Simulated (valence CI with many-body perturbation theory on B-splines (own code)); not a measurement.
# Sg43+: calculated level list

Calculated by relativistic CI+MBPT: three valence electrons over a frozen Dirac-Fock core [Kr] 4d10 4f14, a basis of 11 s, 11 p, 9 d, 7 f, 5 g, 2 h, 1 i functions for each j, with the one-electron correlation potential Σ1, the two-electron term Σ2, the three-electron term Σ3, Breit, model QED; selected CI, second order for the rest (own B-spline code, finite nucleus).

The last digits are not significant, and no measured levels were compared; by estimate large intervals hold to a few tenths of a per cent, small ones and those within an open d or f shell to about a per cent. The list stops below the first excitations out of the core. The start configuration was taken from a lighter ion of the sequence.

Levels 1 to 7 of 7, with energies above the lowest level, (5s^2 5p1/2) J=1/2. "Leading %" is the weight of the configuration and term that name the level; weights of strongly mixed levels are sums over their largest components and can fall short. In the jj column 3d3/2^4 stands for four electrons in 3d with j = 3/2.

```csv
No.,Configuration,Term,J,E (eV),Leading %,Second component,Leading jj
1,5s²5p,²P°,1/2,0.00,100,,5s^2 5p1/2 (100 %)
2,5s5p²,⁴P,1/2,98.92,50,32 % 5s5p² ²S,5s 5p1/2^2 (100 %)
3,5s²5p,²P°,3/2,188.15,100,,5s^2 5p3/2 (100 %)
4,5s5p²,⁴P,3/2,275.83,88,9 % 5s5p² ²D,5s 5p1/2 5p3/2 (100 %)
5,5s5p²,²D,5/2,282.89,63,36 % 5s5p² ⁴P,5s 5p1/2 5p3/2 (99 %)
6,5s5p²,²D,3/2,291.52,59,37 % 5s5p² ²P,5s 5p1/2 5p3/2 (98 %)
7,5s5p²,²P,1/2,292.19,68,31 % 5s5p² ⁴P,5s 5p1/2 5p3/2 (99 %)
```

The ionisation energy to 5s² ¹S0 of the next ion comes out as 1859.8 eV. All 7 levels together are meant to be complete up to 325.66 eV.

Run time: the calculation behind this took 86 s (wall time) on one thread of Arm Neoverse V1. The host was shared, so the time is rough.
